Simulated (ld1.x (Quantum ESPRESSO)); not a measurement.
**PBE PAW dataset for Si, scalar-relativistic all-electron reference.**

```json
{
  "Element": "silicon",
  "Generator": "ld1.x (Quantum ESPRESSO) 7.5",
  "Type": "PAW",
  "Functional": "PBE",
  "Relativity": "scalar-relativistic",
  "Frozen core": "[Ne]",
  "Valence charge": "4",
  "Reference configuration": "3s2 3p1 (charge +1)",
  "Partial waves": "3s (bound): rcut 1.30, rcutus 1.55 bohr; 3s channel at -0.3 Ry: rcut 1.30, rcutus 1.55 bohr; 3p (bound): rcut 1.15, rcutus 1.60 bohr; 3p channel at 4.4 Ry: rcut 1.15, rcutus 1.60 bohr",
  "Local potential": "all-electron potential smoothed inside 1.25 bohr (lloc = -1)",
  "Core correction": "Bessel-smoothed model core, default radius (core density twice the valence density)",
  "Augmentation charge": "BESSEL, radius 1.20 bohr"
}
```

All-electron outer shells of the reference configuration (PBE, scalar-relativistic, ld1.x):

```json
{"shell": "3s", "level (eV)": "-19.03", "outermost node (bohr)": "0.72", "outermost maximum (bohr)": "1.75"}
{"shell": "3p", "level (eV)": "-11.66", "outermost node (bohr)": "0.71", "outermost maximum (bohr)": "2.04"}
```

Does this generation succeed?

No. ld1.x (Quantum ESPRESSO) 7.5 stopped with "new_paw_hamiltonian: negative rho": the spherical valence density built from the smooth waves and the augmentation charge turned negative at some radius.

Timing: the run behind this lasted 0.14 s of wall time on one thread (processor not recorded).
